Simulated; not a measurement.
Species: Mo X. Configuration: [Ar] 3d10 4s2 4p3 (the NIST ground configuration).

Calculated with a radial shooting solver on a logarithmic mesh with Libxc functionals: scalar-relativistic Kohn-Sham, Wu-Cohen GGA, spin-polarised, spherical densities, finite nucleus; open shells are filled with parallel spins first (spin-orbit coupling, left out, can overturn this in heavy ions); Fermi nuclear charge, rms radius 4.4091 fm.

Energy parts (Ry):
total: -8048.46791
kinetic: 8300.31448
electron-nucleus: -19008.59838
Hartree: 2895.45560
exchange-correlation: -235.63960

Orbitals (lengths in bohr, moments of r in powers of bohr; <r^-3> diverges for s and p1/2; r(max) is where P^2 peaks):
orbital,occ.,eigenvalue (Ry),r(max),<r^-3>
1s up,1,-1468.705,0.02288,-
1s down,1,-1468.655,0.02288,-
2s up,1,-217.6492,0.1296,-
2s down,1,-217.6195,0.1296,-
2p up,3,-195.9212,0.1035,2553
2p down,3,-195.8755,0.1035,2553
3s up,1,-46.61178,0.3830,-
3s down,1,-46.54912,0.3831,-
3p up,3,-39.47995,0.3762,428.5
3p down,3,-39.41011,0.3764,428.9
3d up,5,-27.87539,0.3210,57.19
3d down,5,-27.80277,0.3210,57.35
4s up,1,-15.25679,0.9501,-
4s down,1,-14.85600,0.9455,-
4p up,3,-13.09899,1.004,82.87
4p down,0,-12.69660,1.000,83.28
4d up,0,-9.77886,1.113,9.518
4d down,0,-9.39912,1.114,9.367
5s up,0,-7.26786,1.939,-
5s down,0,-7.09479,1.950,-

The highest occupied level is 4p up at -178.22 eV. Spin moment in Bohr magnetons: 3. The density falls to 0.001 e/bohr^3 at r = 2.30 bohr. The spin density at the nucleus is -3.151 e/bohr^3 (1s -1.540, 2s 0.367, 3s -0.081, 4s -1.898).

The calculation behind this took 0.17 s on one thread of AMD EPYC 7R43. The host was shared, so the time is rough.
